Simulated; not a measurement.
Coulomb parameter of the 5f shell of neutral mendelevium in the model configuration [Rn] 5f12 7s2 7p1, as a second difference U = [E(n + 0.25) + E(n - 0.25) - 2 E(n)] / (0.25)^2 with all orbitals relaxed. "Bare": the charge of the atom changes with n. "Screened": the 7p shell takes up the change at fixed total charge, which measures U(5f,5f) + U(7p,7p) - 2 U(5f,7p). Calculated with a radial shooting solver on a logarithmic mesh with Libxc functionals: scalar-relativistic Kohn-Sham, PBE, spin-unpolarised, spherical densities, finite nucleus; Fermi nuclear charge, rms radius 5.89 fm (estimated from 0.836 A^(1/3) + 0.57 fm).

case                      configuration  E - E(n) (eV)
start                 [Rn] 5f12 7s2 7p1          0.000
bare +0.25         [Rn] 5f12.25 7s2 7p1         -2.919
bare -0.25         [Rn] 5f11.75 7s2 7p1          3.696
screened +0.25  [Rn] 5f12.25 7s2 7p0.75         -2.606
screened -0.25  [Rn] 5f11.75 7s2 7p1.25          3.035

U(bare) = 12.439 eV, U(screened by 7p) = 6.868 eV, against the Slater integral F0(5f,5f) = 23.856 eV with frozen orbitals. The step up makes a negative ion, whose loosely bound charge lowers the bare value.

Timing: 5 timed runs behind this needed 0.25 to 0.27 s of wall time each (median 0.26 s), on one thread (processor not recorded).
